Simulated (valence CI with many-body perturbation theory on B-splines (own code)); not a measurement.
**Forbidden lines of Rg LXII**

Calculated by relativistic CI+MBPT: four valence electrons over a frozen Dirac-Fock core [Kr] 4d10, a basis of 8 s, 8 p, 9 d, 9 f, 6 g, 3 h, 2 i functions for each j, with the one-electron correlation potential Σ1, the two-electron term Σ2, the three-electron term Σ3, Breit, model QED; selected CI, second order for the rest (own B-spline code, finite nucleus).

The last digits are not significant, and no measured levels were compared; by estimate large intervals hold to a few tenths of a per cent, small ones and those within an open d or f shell to about a per cent. Only levels of the ground parity were solved; by the run's estimate the other parity begins above the list, which can be wrong where configurations are misplaced. The start configuration was taken from a lighter ion of the sequence.

Lines 1 to 50 of 120 in falling wavelength, among levels below 121.99 eV, chosen from the decays that carry over 1 % of a level's rate. Wavelengths and rates use the calculated energies. Electric multipoles are in the length gauge, E1 and E2 with the static RPA response of the core. S is in atomic units (e²a₀⁴ for E2 and M2, e²a₀⁶ for E3), for M1 in squared Bohr magnetons. Weak lines are less certain than strong ones. Lines between different terms over intervals too small for the method are left out, as are lines whose strength nearly cancels.

Levels are named by their leading jj configuration (3d3/2^4 stands for four electrons in 3d with j = 3/2), which in mixed levels can hold well under half, so a name can repeat and another be missing. Letters in brackets count levels of one name in rising energy.

| λ vac (nm) | Upper | Lower | Type | A (s⁻¹) | S (a.u.) |
| --- | --- | --- | --- | --- | --- |
| 2374 | (4f5/2^3 4f7/2) J=8 | (4f5/2^3 4f7/2) J=7 | M1 | 5.04e-01 | 4.25e+00 |
| 1597 | (4f5/2^3 4f7/2) J=7 | (4f5/2^3 4f7/2) J=6 [a] | M1 | 2.92e+00 | 6.62e+00 |
| 289.4 | (4f5/2^3 4f7/2) J=3 [c] | (4f5/2^3 4f7/2) J=4 [c] | M1 | 3.93e+02 | 2.47e+00 |
| 183.9 | (4f5/2^3 4f7/2) J=6 [a] | (4f5/2^3 4f7/2) J=5 [a] | M1 | 2.53e+03 | 7.59e+00 |
| 171.9 | (4f5/2^4) J=2 | (4f5/2^4) J=4 | E2 | 4.30e-02 | 2.88e-03 |
| 148.4 | (4f5/2^3 4f7/2) J=2 [c] | (4f5/2^3 4f7/2) J=1 [b] | M1 | 3.70e+03 | 2.24e+00 |
| 137.2 | (4f5/2^3 4f7/2) J=4 [b] | (4f5/2^3 4f7/2) J=3 [b] | M1 | 2.20e+03 | 1.90e+00 |
| 122.2 | (4f5/2^3 4f7/2) J=5 [b] | (4f5/2^3 4f7/2) J=4 [a] | M1 | 2.48e+03 | 1.85e+00 |
| 106.0 | (4f5/2^3 4f7/2) J=6 [b] | (4f5/2^3 4f7/2) J=5 [b] | M1 | 1.02e+03 | 5.82e-01 |
| 105.9 | (4f5/2^3 4f7/2) J=3 [c] | (4f5/2^3 4f7/2) J=4 [b] | M1 | 1.26e+03 | 3.88e-01 |
| 105.7 | (4f5/2^3 4f7/2) J=5 [c] | (4f5/2^3 4f7/2) J=4 [b] | M1 | 2.98e+03 | 1.43e+00 |
| 104.8 | (4f5/2^3 4f7/2) J=4 [c] | (4f5/2^3 4f7/2) J=5 [b] | M1 | 2.46e+03 | 9.46e-01 |
| 87.78 | (4f5/2^3 4f7/2) J=5 [b] | (4f5/2^3 4f7/2) J=5 [a] | M1 | 2.19e+03 | 6.04e-01 |
| 76.86 | (4f5/2^3 4f7/2) J=5 [c] | (4f5/2^3 4f7/2) J=5 [b] | M1 | 1.60e+03 | 2.96e-01 |
| 76.06 | (4f5/2^4) J=0 | (4f5/2^4) J=2 | E2 | 1.09e+01 | 2.47e-03 |
| 75.30 | (4f5/2^3 4f7/2) J=4 [c] | (4f5/2^3 4f7/2) J=3 [b] | M1 | 1.89e+04 | 2.70e+00 |
| 67.72 | (4f5/2^3 4f7/2) J=6 [b] | (4f5/2^3 4f7/2) J=7 | M1 | 2.17e+03 | 3.24e-01 |
| 66.92 | (4f5/2^3 4f7/2) J=4 [b] | (4f5/2^3 4f7/2) J=5 [a] | M1 | 1.00e+03 | 1.00e-01 |
| 65.92 | (4f5/2^3 4f7/2) J=3 [c] | (4f5/2^3 4f7/2) J=2 [b] | M1 | 1.55e+03 | 1.16e-01 |
| 65.05 | (4f5/2^3 4f7/2) J=2 [c] | (4f5/2^3 4f7/2) J=2 [b] | M1 | 3.56e+03 | 1.82e-01 |
| 64.96 | (4f5/2^3 4f7/2) J=6 [b] | (4f5/2^3 4f7/2) J=6 [a] | M1 | 8.66e+02 | 1.14e-01 |
| 59.76 | (4f5/2^3 4f7/2) J=3 [c] | (4f5/2^3 4f7/2) J=3 [b] | M1 | 4.40e+03 | 2.44e-01 |
| 56.91 | (4f5/2^3 4f7/2) J=3 [c] | (4f5/2^3 4f7/2) J=2 [a] | M1 | 4.71e+03 | 2.25e-01 |
| 56.43 | (4f5/2^3 4f7/2) J=4 [c] | (4f5/2^3 4f7/2) J=4 [a] | M1 | 6.58e+03 | 3.95e-01 |
| 56.27 | (4f5/2^3 4f7/2) J=2 [c] | (4f5/2^3 4f7/2) J=2 [a] | M1 | 2.25e+03 | 7.42e-02 |
| 55.53 | (4f5/2^3 4f7/2) J=3 [c] | (4f5/2^3 4f7/2) J=3 [a] | M1 | 8.21e+02 | 3.65e-02 |
| 54.91 | (4f5/2^3 4f7/2) J=2 [c] | (4f5/2^3 4f7/2) J=3 [a] | M1 | 2.01e+03 | 6.17e-02 |
| 52.73 | (4f5/2^3 4f7/2) J=5 [c] | (4f5/2^3 4f7/2) J=6 [a] | M1 | 1.41e+03 | 8.45e-02 |
| 50.14 | (4f5/2^2 4f7/2^2) J=3 [b] | (4f5/2^3 4f7/2) J=3 [c] | M1 | 1.66e+04 | 5.42e-01 |
| 48.01 | (4f5/2^3 4f7/2) J=6 [b] | (4f5/2^3 4f7/2) J=5 [a] | M1 | 3.59e+02 | 1.91e-02 |
| 47.23 | (4f5/2^3 4f7/2) J=3 [c] | (4f5/2^3 4f7/2) J=4 [a] | M1 | 7.02e+02 | 1.92e-02 |
| 47.19 | (4f5/2^3 4f7/2) J=5 [c] | (4f5/2^3 4f7/2) J=4 [a] | M1 | 3.12e+03 | 1.34e-01 |
| 44.56 | (4f5/2^2 4f7/2^2) J=5 [b] | (4f5/2^3 4f7/2) J=6 [b] | M1 | 1.17e+04 | 4.22e-01 |
| 44.20 | (4f5/2^2 4f7/2^2) J=4 [c] | (4f5/2^3 4f7/2) J=4 [c] | M1 | 5.49e+04 | 1.58e+00 |
| 42.74 | (4f5/2^2 4f7/2^2) J=3 [b] | (4f5/2^3 4f7/2) J=4 [c] | M1 | 2.79e+04 | 5.66e-01 |
| 42.49 | (4f5/2^2 4f7/2^2) J=7 [b] | (4f5/2^3 4f7/2) J=6 [b] | M1 | 4.17e+03 | 1.78e-01 |
| 40.98 | (4f5/2^3 4f7/2) J=5 [c] | (4f5/2^3 4f7/2) J=5 [a] | M1 | 3.10e+03 | 8.69e-02 |
| 39.67 | (4f5/2^2 4f7/2^2) J=0 [a] | (4f5/2^3 4f7/2) J=1 [b] | M1 | 5.23e+04 | 1.21e-01 |
| 37.33 | (4f5/2^2 4f7/2^2) J=5 [a] | (4f5/2^3 4f7/2) J=5 [b] | M1 | 1.42e+05 | 3.02e+00 |
| 36.83 | (4f5/2^2 4f7/2^2) J=4 [b] | (4f5/2^3 4f7/2) J=4 [b] | M1 | 5.80e+04 | 9.66e-01 |
| 36.39 | (4f5/2^2 4f7/2^2) J=6 [a] | (4f5/2^3 4f7/2) J=6 [a] | M1 | 1.34e+05 | 3.11e+00 |
| 34.95 | (4f5/2^2 4f7/2^2) J=4 [c] | (4f5/2^3 4f7/2) J=4 [b] | M1 | 1.91e+04 | 2.72e-01 |
| 34.78 | (4f5/2^3 4f7/2) J=1 [b] | (4f5/2^4) J=0 | M1 | 5.70e+05 | 2.67e+00 |
| 34.65 | (4f5/2^3 4f7/2) J=1 [a] | (4f5/2^4) J=2 | M1 | 4.35e+05 | 2.01e+00 |
| 34.03 | (4f5/2^2 4f7/2^2) J=3 [b] | (4f5/2^3 4f7/2) J=4 [b] | M1 | 9.15e+04 | 9.35e-01 |
| 33.50 | (4f5/2^2 4f7/2^2) J=2 [a] | (4f5/2^3 4f7/2) J=2 [b] | M1 | 1.49e+04 | 1.04e-01 |
| 33.48 | (4f5/2^3 4f7/2) J=5 [a] | (4f5/2^4) J=4 | M1 | 8.82e+05 | 1.35e+01 |
| 33.32 | (4f5/2^2 4f7/2^2) J=7 [a] | (4f5/2^3 4f7/2) J=7 | M1 | 3.26e+05 | 6.71e+00 |
| 33.02 | (4f5/2^2 4f7/2^2) J=3 [a] | (4f5/2^3 4f7/2) J=2 [b] | M1 | 6.28e+04 | 5.86e-01 |
| 32.86 | (4f5/2^3 4f7/2) J=3 [a] | (4f5/2^4) J=2 | M1 | 2.05e+04 | 1.89e-01 |

Run time: the calculation behind this needed 3.9 min (wall time) on one thread of Arm Neoverse V1. The host was shared with other jobs, which can slow a run.
